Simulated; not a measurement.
Start from `C=[CH][Ge]([F])([F])[F]` and change one atom or group to get `[F][Ge]([F])([F])[F]`.

PBE0-D4/def2-TZVP geometries, multiplicity 1. Each molecule was computed in one conformer, which needn't be the lowest.

Scalar relativity is left out up to krypton.

| property | `C=[CH][Ge]([F])([F])[F]` |
| --- | --- |
| HOMO energy (PBE0/def2-TZVPP) / eV | -9.31 |
| ideal-gas entropy at 298 K and 1 bar (rigid rotor, harmonic PBE0-D4/def2-TZVP) / J/(mol·K) | 364 |
| size of the dipole moment (PBE/def2-TZVPP) / D | 3.74 |
| HOMO–LUMO gap (B3LYP/def2-TZVPP) / eV | 7.30 |
| HOMO–LUMO gap (ωB97M-V/def2-TZVPP) / eV | 12.23 |
| HOMO energy (PBE/def2-TZVPP) / eV | -8.10 |

**Question.** What does the change do to each property? (Best estimate.)

**Answer.** The program gave:
| property | `[F][Ge]([F])([F])[F]` | shift |
| --- | --- | --- |
| HOMO energy (PBE0/def2-TZVPP) / eV | -12.69 | -3.38 |
| ideal-gas entropy at 298 K and 1 bar (rigid rotor, harmonic PBE0-D4/def2-TZVP) / J/(mol·K) | 303 | -61 |
| size of the dipole moment (PBE/def2-TZVPP) / D | 0.00 | -3.74 |
| HOMO–LUMO gap (B3LYP/def2-TZVPP) / eV | 10.20 | 2.90 |
| HOMO–LUMO gap (ωB97M-V/def2-TZVPP) / eV | 15.69 | 3.46 |
| HOMO energy (PBE/def2-TZVPP) / eV | -10.48 | -2.38 |

With PBE0 the HOMO falls by 3.38 eV and the LUMO falls by 0.21 eV, so the gap widens by about 3.17 eV. PBE moves the HOMO by -2.38 eV and ωB97M-V by -3.63 eV. The zero-point energy changes by -105.1 kJ/mol with -12 modes.

B3LYP here is the variant with VWN-RPA as its local correlation; programs differ in this.

Positive LUMOs are unbound, so they and the gaps depend on the basis.

Wall-clock times of runs on species here (5 to 9 atoms): PBE0-D4/def2-TZVPP single point (2 runs), 0.8 to 2.2 s each; B97M-V/def2-TZVPP single point (2 runs), 1.6 to 4.9 s each; wB97M-V/def2-TZVPP single point (2 runs), 2.5 to 7.5 s each; PBE0-D4/def2-TZVP relaxation (2 runs), 6 to 22 s each; PBE0-D4/def2-TZVP vibrational analysis (2 runs), 7 s to 2.1 min each. They ran on 4 threads of Intel Xeon 6975P-C or Intel Xeon Platinum 8488C. The hosts were shared, and the program was a development build.
